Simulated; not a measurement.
Reactions of `N[SiH2]S[Si](N)(F)F`.

Calculated with an electronic-structure code (gas phase, PBE0-D4/def2-TZVP geometries, no zero-point term in ΔE). CCSD(T)/CBS adds triple-zeta CCSD(T) − MP2 to the extrapolated MP2 energy (def2 sets, frozen cores). This one scheme is used for every species. DFT in def2-TZVPP. No spin–orbit coupling; open shells (•) take unrestricted orbitals. For Ge outer-core shells are correlated without core-valence functions, which leaves a few kJ/mol of doubt a bond. Scalar relativity is left out up to krypton. One conformer a species, not always the lowest.

```json
{"reaction": "`N[SiH2]S[Si](N)(F)F` + H–F → `N[Si](F)(F)F` + `N[SiH2]S`", "CCSD(T)/CBS(def2) (kJ/mol)": "?"}
{"reaction": "`N[SiH2]S[Si](N)(F)F` + CH₃OH → `CO[Si](N)(F)F` + `N[SiH2]S`", "CCSD(T)/CBS(def2) (kJ/mol)": "-42"}
{"reaction": "`N[SiH2]S[Si](N)(F)F` + HCl → `N[Si](F)(F)Cl` + `N[SiH2]S`", "CCSD(T)/CBS(def2) (kJ/mol)": "?"}
{"reaction": "`N[SiH2]S[Si](N)(F)F` → `N[SiH2][S]`• + `N[Si](F)F`•", "CCSD(T)/CBS(def2) (kJ/mol)": "?"}
{"reaction": "`N[SiH2]S[Si](N)(F)F` → `N[Si@@H](F)S[Si@@H](N)F`", "CCSD(T)/CBS(def2) (kJ/mol)": "4"}
{"reaction": "`N[SiH2]S[Si](N)(F)F` + `[NH2][GeH2][OH]` → `N[Si](O)(F)F` + `N[SiH2][S][GeH2][NH2]`", "CCSD(T)/CBS(def2) (kJ/mol)": "-78"}
{"reaction": "`N[SiH2]S[Si](N)(F)F` + H₂ → `N[SiH2]S[SiH](N)F` + H–F", "CCSD(T)/CBS(def2) (kJ/mol)": "135"}
{"reaction": "`N[SiH2]S[Si](N)(F)F` + CH₃NH₂ → `CN[Si](N)(F)F` + `N[SiH2]S`", "CCSD(T)/CBS(def2) (kJ/mol)": "-4"}
{"reaction": "`N[SiH2]S[Si](N)(F)F` + H₂ → `N[SiH](F)F` + `N[SiH2]S`", "CCSD(T)/CBS(def2) (kJ/mol)": "59"}
{"reaction": "`N[SiH2]S[Si](N)(F)F` + H₂O → `N[Si](O)(F)F` + `N[SiH2]S`", "CCSD(T)/CBS(def2) (kJ/mol)": "-38"}
```

(1) Fill in the missing values. (Best estimate.)

Largest T1 diagnostic: 0.017, for `N[SiH2][S]`•.

## Answers

(1) The program gave: `N[SiH2]S[Si](N)(F)F` + H–F → `N[Si](F)(F)F` + `N[SiH2]S`: -75.1 kJ/mol; `N[SiH2]S[Si](N)(F)F` + HCl → `N[Si](F)(F)Cl` + `N[SiH2]S`: -20.9 kJ/mol; `N[SiH2]S[Si](N)(F)F` → `N[SiH2][S]`• + `N[Si](F)F`•: +432.0 kJ/mol.

Wall times of runs on species here (2 to 13 atoms): PBE0-D4/def2-TZVPP single point (20 runs), 0.05 to 19 s each on 2 to 4 threads, plus one NVIDIA H100 GPU for 4 of the runs; PBE0-D4/def2-TZVP vibrational analysis (15 runs), 0.15 s to 3.3 min each on 2 to 4 threads, plus one NVIDIA H100 GPU for one of the runs. They ran on AMD EPYC 7R13 or Arm Neoverse V1 (where recorded). Some hosts and some GPUs were shared, and the program was a development build.
